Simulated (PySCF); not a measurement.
pyrazole (C₃H₄N₂), SMILES c1cn[nH]c1.

Geometry optimised at B3LYP-D3(BJ)/def2-SVP.

Two levels are set side by side: TDDFT-PBE/def2-SVPD (PySCF) and TDDFT-ωB97X/def2-SVPD (PySCF). Vertical, same geometry. The lowest singlet is HOMO→LUMO+1 100 % with PBE and HOMO→LUMO 53 %, HOMO−1→LUMO 34 % with the other functional; states are paired by order. Differences are taken from unrounded values.

| quantity | TDDFT-ωB97X |
|---|---|
| lowest singlet excitation (eV) | 6.87 |
| lowest triplet excitation (TDA) (eV) | 4.71 |
| first bright state (f over 0.05) (eV) | 6.87 |
| its oscillator strength | 0.09 |

Question: What does TDDFT-PBE give, and how far is it from TDDFT-ωB97X? (The exact figures need the calculation; the answer reports its results.)

Answer: 
```tsv
quantity	TDDFT-PBE	TDDFT-PBE minus TDDFT-ωB97X
lowest singlet excitation (eV)	6.34	-0.53
lowest triplet excitation (TDA) (eV)	4.76	0.05
first bright state (f over 0.05) (eV)	6.94	0.07
its oscillator strength	0.08	-0.01
```

A lower first singlet is the usual sign of a functional without exact exchange. Differences between two approximate levels are no errors against the true value.

Rough cost on one machine, each run with all the roots and properties that it gave: TDDFT-ωB97X against TDDFT-PBE about 7 times.
